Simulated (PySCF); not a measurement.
A side-by-side comparison of computed properties.

First species: C₃H₃BrF₂.
Geometry (PBE0-D3(BJ)/def2-SVP, Å), atoms numbered from 1 in this order:
```
atom  x, y, z in Å
C1    -1.3802    0.0565   -0.4140
C2    -0.2808    0.4784    0.2053
C3     0.9719   -0.3252    0.2745
F4     1.4041   -0.4345    1.5342
F5     0.8225   -1.5547   -0.2167
Br6    2.3903    0.5696   -0.7532
H7    -1.4140   -0.9121   -0.9187
H8    -2.2803    0.6746   -0.4356
H9    -0.2226    1.4472    0.7087
```

Second species: TiCpH3, C₅H₈Ti (singlet state).
Structure used (PBE0-D3(BJ)/def2-SVP), in Å, numbered top down from 1:
```
atom  x, y, z in Å
Ti1   -0.0464   -0.0012   -1.3038
C2    -1.1768   -0.0845    0.7240
C3    -0.4311    1.1192    0.7096
C4     0.9394    0.7703    0.6524
C5     1.0385   -0.6429    0.6503
C6    -0.2721   -1.1740    0.7001
H7    -2.2638   -0.1624    0.7087
H8    -0.8413    2.1265    0.7216
H9     1.7770    1.4633    0.5813
H10    1.9626   -1.2151    0.5873
H11   -0.5428   -2.2277    0.6975
H12    1.5613   -0.0356   -1.8716
H13   -0.8437    1.4350   -1.7537
H14   -0.8802   -1.4147   -1.7603
```

Levels: wB97X-D/def2-SVPD for HOMO energy, LUMO energy, HOMO–LUMO gap and static isotropic polarisability; TDDFT wB97X-D/def2-SVPD for lowest singlet excitation. Geometries: PBE0-D3(BJ)/def2-SVP. Each species is one conformer at its optimised geometry, gas phase, non-relativistic unless stated. Electronic properties by PySCF.

The conformers computed, where there is a choice (atom-mapped SMILES and torsion angles):
- `[CH2:1]=[CH:2][C:3]([F:4])([F:5])[Br:6]`: C1–C2–C3–F4 -128°

Question: Which of the two has the higher HOMO–LUMO gap, and by how much?

Answer: The first: 10.47 eV against 9.41 eV, a difference of 1.06 eV.

Question: Which has the higher LUMO energy?

Answer: The first: 0.36 eV against -0.25 eV, a difference of 0.61 eV.

Question: Which of the two has the higher S1 energy, and by how much?

Answer: The first: 5.84 eV against 3.45 eV, a difference of 2.39 eV.

Question: Which has the higher HOMO energy?

Answer: The second: -9.66 eV against -10.11 eV, a difference of 0.45 eV.

Question: Which has the higher static isotropic polarisability?

Answer: The second: 92.6 au against 61.9 au, a difference of 30.7 au.

On the first: The principal polarisabilities are 52.0, 53.8 and 79.9 au; their mean is the isotropic value. S1 lies 4.63 eV below the HOMO–LUMO gap; its leading configuration is HOMO→LUMO, weight 0.72. Relativistic effects, spin–orbit coupling among them, are left out although an element past zinc is present.

On the second: S1 lies 5.96 eV below the HOMO–LUMO gap. The polarisability is 13.73 Å³ as a volume (1 au = 0.148185 Å³), or 1.54 au for each of the 60 electrons.

Of two timed runs behind this (TDDFT wB97X-D/def2-SVPD; inputs of 9 to 14 atoms), the shorter needed 64 s of wall time and the longer 97 s, on one thread of AMD EPYC (where recorded). Some hosts were shared, so the times are rough.
